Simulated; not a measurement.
Cm+, configuration [Hg] 5f7.25 6p5.75 7s2 (fractional occupations, a model configuration). Method: Dirac Kohn-Sham, PBE, spin-unpolarised, spherical densities, finite nucleus; open shells fill j = l - 1/2 first; Fermi nuclear charge, rms radius 5.8153 fm; computed with a radial shooting solver on a logarithmic mesh with Libxc functionals.

Spin-orbit splittings of the eigenvalues, e(l+1/2) - e(l-1/2), with zeta = 2 splitting/(2l+1) and mean radii in bohr:

| shell | occ. | splitting (eV) | zeta (eV) | <r> j=l-1/2 | <r> j=l+1/2 |
|---|---|---|---|---|---|
| 2p | 6 | 4739 | 3159 | 0.04254 | 0.05333 |
| 3p | 6 | 1104 | 736.1 | 0.1292 | 0.1486 |
| 3d | 10 | 218.5 | 87.39 | 0.1278 | 0.1334 |
| 4p | 6 | 294.0 | 196.0 | 0.2961 | 0.3337 |
| 4d | 10 | 53.28 | 21.31 | 0.3287 | 0.3397 |
| 4f | 14 | 14.39 | 4.110 | 0.3250 | 0.3303 |
| 5p | 6 | 73.11 | 48.74 | 0.6355 | 0.7153 |
| 5d | 10 | 10.90 | 4.361 | 0.7906 | 0.8183 |
| 5f | 7.25 | 1.377 | 0.3934 | 1.217 | 1.256 |
| 6p | 5.75 | 11.85 | 7.900 | 1.502 | 1.750 |
| 6d | 0 | 0.7324 | 0.2930 | 2.678 | 2.830 |
| 7p | 0 | 1.196 | 0.7973 | 4.259 | 4.874 |

Run time: the run behind this took 0.26 s of wall time on one thread (processor not recorded).
